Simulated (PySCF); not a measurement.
**One molecule, a ladder of functionals, a line**

Molecule: `[GeH3][Si](C)(C)F`, C2H9FGeSi.

Geometry:
```json
{"atom": "C1", "x (Å)": "-1.222", "y (Å)": "-1.364", "z (Å)": "-0.128"}
{"atom": "Si2", "x (Å)": "-0.224", "y (Å)": "0.215", "z (Å)": "-0.118"}
{"atom": "C3", "x (Å)": "-0.870", "y (Å)": "1.436", "z (Å)": "1.139"}
{"atom": "F4", "x (Å)": "-0.369", "y (Å)": "0.904", "z (Å)": "-1.601"}
{"atom": "Ge5", "x (Å)": "2.095", "y (Å)": "-0.219", "z (Å)": "0.219"}
{"atom": "H6", "x (Å)": "-2.280", "y (Å)": "-1.149", "z (Å)": "-0.348"}
{"atom": "H7", "x (Å)": "-0.849", "y (Å)": "-2.069", "z (Å)": "-0.887"}
{"atom": "H8", "x (Å)": "-1.170", "y (Å)": "-1.860", "z (Å)": "0.854"}
{"atom": "H9", "x (Å)": "-1.954", "y (Å)": "1.592", "z (Å)": "1.020"}
{"atom": "H10", "x (Å)": "-0.688", "y (Å)": "1.064", "z (Å)": "2.161"}
{"atom": "H11", "x (Å)": "-0.367", "y (Å)": "2.409", "z (Å)": "1.038"}
{"atom": "H12", "x (Å)": "2.693", "y (Å)": "-1.038", "z (Å)": "-0.940"}
{"atom": "H13", "x (Å)": "2.301", "y (Å)": "-1.026", "z (Å)": "1.519"}
{"atom": "H14", "x (Å)": "2.900", "y (Å)": "1.088", "z (Å)": "0.351"}
```

GIAO shieldings (ppm, equivalent atoms averaged) in PySCF on the PBE0-D3(BJ)/def2-SVP geometry, basis pcSseg-1, gas phase, non-relativistic:

| functional | exact exchange (%) | σ(Si2) | σ(F4) | σ(Ge5) |
| --- | --- | --- | --- | --- |
| BLYP | 0 | 270.4 | 348.9 | 1618.5 |
| BP86 | 0 | 279.0 | 351.1 | 1637.3 |
| PBE | 0 | 279.7 | 350.0 | 1644.1 |
| PBE0 | 25 | 300.1 | 366.4 | 1689.3 |
| mPW1PW91 | 25 | 299.2 | 367.7 | 1679.2 |
| BHandHLYP | 50 | 311.2 | 377.2 | 1713.6 |
| HF | 100 | 353.9 | 398.0 | 1803.1 |

Problem. Fit each shielding as a line in the percentage of exact exchange.

Solution. σ(Si2) = 277.3 + 0.76 x (rms 3.7 ppm); σ(F4) = 351.8 + 0.48 x (rms 2.4 ppm); σ(Ge5) = 1635.6 + 1.68 x (rms 8.8 ppm). The functionals also differ in their semilocal parts, which the line can't hold; Hartree–Fock has no correlation at all.

Problem. What does the line predict for B3LYP (20 %), and what does the run give?

Solution. σ(Si2): 292.5 predicted, 286.9 computed; σ(F4): 361.4 predicted, 361.9 computed; σ(Ge5): 1669.2 predicted, 1656.8 computed ppm.

Time and hardware: 8 timed runs behind this (inputs of 14 atoms) needed 15 to 36 s of wall time each (median 24 s), on one thread of Arm Neoverse N1 or Arm Neoverse V2. For example: HF/pcSseg-1 NMR shielding, 15 s; PBE0/pcSseg-1 NMR shielding, 18 s; BHandHLYP/pcSseg-1 NMR shielding, 21 s; B3LYP/pcSseg-1 NMR shielding, 27 s; PBE/pcSseg-1 NMR shielding, 36 s; BP86/pcSseg-1 NMR shielding, 36 s. This isn't a like-for-like benchmark. The hosts were shared, so the times are rough.
